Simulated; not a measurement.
Gas-phase electronic energies from the program, PBE0-D4/def2-TZVP geometries. CBS: MP2 limit from def2 TZ/QZ plus the TZ coupled-cluster correction, frozen cores. This one scheme is used for every species. Functionals use def2-TZVPP. B3LYP here is the variant with VWN-RPA as its local correlation; programs differ in this. Each species was taken in one conformer, which may not be the lowest.

Consider the formal exchange of groups at the Si–N bond: `N[SiH2]S[SiH2]F` + CH₄ → `C[SiH2]S[SiH2]F` + NH₃.

Q: Is it downhill or uphill in electronic energy at CCSD(T)/CBS, and by how much? (An estimate is asked.)

A: Computed: Uphill: ΔE = +56.4 kJ/mol.

Q: What do these levels give: B3LYP-D4, ωB97M-V, PBE, SCS-MP2/def2-QZVPP, MP2/CBS(def2), CCSD/CBS(def2)? (An estimate is asked.)

A: The calculation gave: B3LYP-D4 59.2, ωB97M-V 56.9, PBE 53.7, SCS-MP2/def2-QZVPP 59.9, MP2/CBS(def2) 58.3, CCSD/CBS(def2) 57.2 kJ/mol.

Largest T1 diagnostic among the species: 0.012.

In def2-TZVPP, CCSD(T) changes the Hartree–Fock value by −9.6 kJ/mol (the triples alone add −0.8 kJ/mol) and MP2 changes it by −7.7 kJ/mol.

Wall times of runs on species here (4 to 12 atoms): B97M-V/def2-TZVPP single point (3 runs), 1 to 7.5 s each; CCSD(T)/def2-TZVPP single point (4 runs), 0.55 s to 3.8 min each. They ran on 2 to 4 threads of AMD EPYC 7R13 or Arm Neoverse V1 (where recorded). Some hosts were shared, so the times are rough. The program was a development build.
